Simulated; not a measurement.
Computed order of ionisation of rhenium. At each step one electron was removed from each of the four highest sub-shells of the ion before, moves of one valence electron (up to charge 6) and the configuration listed by NIST were tried, and the lowest configuration was kept. Calculated with a radial shooting solver on a logarithmic mesh with Libxc functionals: Dirac Kohn-Sham, PBE, spin-unpolarised, spherical densities, finite nucleus; Fermi nuclear charge, rms radius of each element as measured or else 0.836 A^(1/3) + 0.57 fm. Sub-shells are occupied by j as written (lower j first in brackets).

species             lowest configuration found                                                        NIST configuration  margin to the next tried (eV)  IE (eV)  NIST IE (eV)       kind
Re            [Xe] 4f14 5d(3/2: 4, 5/2: 1) 6s2                                                                      same                          3.968    9.157         7.834       exp.
Re+           [Xe] 4f14 5d(3/2: 4, 5/2: 1) 6s1                                                                      same                          0.182   16.209          16.6  semi-emp.
Re2+              [Xe] 4f14 5d(3/2: 4, 5/2: 1)                                                                      same                          1.278   26.426            27     theory
Re3+              [Xe] 4f14 5d(3/2: 4, 5/2: 0)                                                                      same                          1.101   39.759            39     theory
Re4+              [Xe] 4f14 5d(3/2: 3, 5/2: 0)                                                                      same                          7.470   53.166            52     theory
Re5+              [Xe] 4f14 5d(3/2: 2, 5/2: 0)                                                                      same                         10.435   67.455            67     theory
Re6+              [Xe] 4f14 5d(3/2: 1, 5/2: 0)                                                                      same                         13.565   82.508         82.71  semi-emp.
Re7+                                 [Xe] 4f14                                                                      same                         44.787   144.27         144.4  semi-emp.
Re8+     [Kr] 4d10 4f14 5s2 5p(1/2: 2, 3/2: 3)                                                                      same                          7.690   163.36           165     theory
Re9+     [Kr] 4d10 4f14 5s2 5p(1/2: 2, 3/2: 2)                                                                      same                         10.545   182.87           187     theory
Re10+    [Kr] 4d10 4f14 5s2 5p(1/2: 2, 3/2: 1)                                                                      same                         13.603   202.77           208     theory
Re11+    [Kr] 4d10 4f14 5s2 5p(1/2: 2, 3/2: 0)                                                                      same                         14.543   238.16           236     theory
Re12+    [Kr] 4d10 4f14 5s2 5p(1/2: 1, 3/2: 0)  [Kr] 4d10 4f(5/2: 6, 7/2: 7) 5s2 5p(1/2: 2, 3/2: 0) lies 5.229 eV higher                          5.229   259.98           268     theory
Re13+                       [Kr] 4d10 4f14 5s2                                                                      same                          8.689   294.50           291     theory

Reference values: NIST Atomic Spectra Database (exp. = measured, semi-emp. = semi-empirical, theory = theoretical value adopted there). Spin polarisation and multiplet splitting are left out, so open shells lie too high by an amount that depends on their filling.

Beside tabulated values, note that spin-unpolarised runs miss the spin-polarisation part of the exchange energy of open shells.

Time and hardware: 15 timed runs behind this needed 0.21 to 7.2 s of wall time each (median 0.23 s), on one thread (processor not recorded).
